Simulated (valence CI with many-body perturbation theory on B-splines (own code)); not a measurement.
**Ladder of approximations for Cm23+**

Calculated by configuration interaction combined with many-body perturbation theory (CI+MBPT): five valence electrons over a frozen Dirac-Fock core [Xe] 4f14, radial functions for each j: 7 s, 7 p, 8 d, 6 f, 4 g, 1 h, with the one-electron correlation potential Σ1, the two-electron term Σ2, the three-electron term Σ3, Breit, model QED; selected CI, second order for the rest (own B-spline code, finite nucleus).

No measured spectrum was set against this ion. As an estimate, terms of the open shell hold to 2 to 4 % of their energy, and close levels can change places. Only levels of the ground parity were solved; by the run's estimate the other parity begins above the list, which can be wrong where configurations are misplaced.

Each rung adds one term. CI alone is the Dirac-Coulomb CI over the frozen core; QED comes last and gives the full result, which names the levels. Energies are above (5d3/2^4 5d5/2) J=5/2 on the same rung, in eV.

Levels are named by their leading jj configuration (3d3/2^4 stands for four electrons in 3d with j = 3/2), which in mixed levels can hold well under half, so a name can repeat and another be missing. Letters in brackets count levels of one name in rising energy.

```
                      Level  CI alone    + Σ1    + Σ2    + Σ3  + Breit    Full
(5d3/2^3 5d5/2^2) J=5/2 [a]    10.354  10.520  10.641  10.702   10.504  10.537
(5d3/2^3 5d5/2^2) J=7/2 [a]    13.440  13.607  13.561  13.546   13.342  13.374
(5d3/2^3 5d5/2^2) J=3/2 [a]    13.624  13.791  13.889  13.854   13.662  13.694
   (5d3/2^3 5d5/2^2) J=11/2    14.283  14.453  14.263  14.258   14.029  14.062
    (5d3/2^3 5d5/2^2) J=9/2    15.186  15.359  15.197  15.165   14.946  14.979
(5d3/2^3 5d5/2^2) J=5/2 [b]    15.755  15.932  15.881  15.826   15.613  15.647
    (5d3/2^3 5d5/2^2) J=1/2    16.286  16.468  16.531  16.463   16.252  16.287
(5d3/2^3 5d5/2^2) J=7/2 [b]    17.026  17.199  17.038  16.927   16.719  16.752
(5d3/2^3 5d5/2^2) J=3/2 [b]    20.369  20.558  20.687  20.552   20.341  20.376
(5d3/2^2 5d5/2^3) J=5/2 [a]    23.542  23.868  24.125  24.144   23.756  23.820
(5d3/2^2 5d5/2^3) J=7/2 [a]    25.690  26.027  26.103  26.086   25.678  25.743
   (5d3/2^2 5d5/2^3) J=11/2    26.329  26.668  26.579  26.581   26.152  26.217
(5d3/2^2 5d5/2^3) J=9/2 [a]    26.585  26.922  26.910  26.883   26.464  26.529
(5d3/2^2 5d5/2^3) J=1/2 [a]    27.044  27.384  27.541  27.487   27.089  27.155
   (5d3/2^2 5d5/2^3) J=13/2    27.968  28.311  28.092  28.072   27.621  27.687
(5d3/2^2 5d5/2^3) J=3/2 [a]    27.478  27.816  28.181  28.112   27.713  27.779
(5d3/2^2 5d5/2^3) J=5/2 [b]    27.964  28.303  28.394  28.320   27.913  27.979
(5d3/2^2 5d5/2^3) J=9/2 [b]    29.493  29.832  29.963  29.878   29.460  29.526
(5d3/2^2 5d5/2^3) J=7/2 [b]    30.077  30.420  30.362  30.245   29.824  29.890
(5d3/2^2 5d5/2^3) J=5/2 [c]    30.078  30.418  30.603  30.487   30.088  30.153
(5d3/2^2 5d5/2^3) J=3/2 [b]    30.610  30.943  30.937  30.730   30.330  30.395
(5d3/2^2 5d5/2^3) J=1/2 [b]    31.629  31.968  32.130  31.949   31.550  31.616
(5d3/2^2 5d5/2^3) J=7/2 [c]    31.935  32.280  32.379  32.222   31.807  31.873
(5d3/2^2 5d5/2^3) J=9/2 [c]    34.018  34.366  34.285  34.109   33.688  33.754
(5d3/2^2 5d5/2^3) J=3/2 [c]    37.196  37.540  37.446  37.166   36.771  36.836
(5d3/2^2 5d5/2^3) J=5/2 [d]    37.753  38.129  38.223  37.984   37.561  37.631
  (5d3/2 5d5/2^4) J=5/2 [a]    39.117  39.598  40.074  39.967   39.382  39.478
  (5d3/2 5d5/2^4) J=7/2 [a]    41.183  41.691  42.078  41.971   41.355  41.455
  (5d3/2 5d5/2^4) J=3/2 [a]    41.678  42.182  42.673  42.551   41.954  42.053
     (5d3/2 5d5/2^4) J=11/2    42.088  42.600  42.815  42.731   42.094  42.193
      (5d3/2 5d5/2^4) J=9/2    43.526  44.034  44.216  44.061   43.440  43.538
```

Q: How does the ionisation energy move along the ladder, and which term matters most?

A: CI alone 608.06, + Σ1 610.12, + Σ2 612.28, + Σ3 612.32, + Breit 612.13, + QED 612.16 eV. The largest step is Σ2, 2.16 eV, with Σ1 about as large (2.06). NIST lists 611 ± 4 eV (theoretical).

Cost: the calculation behind this needed 6.3 min of wall time on one thread of Arm Neoverse V1. The host was shared with other jobs, which can slow a run.
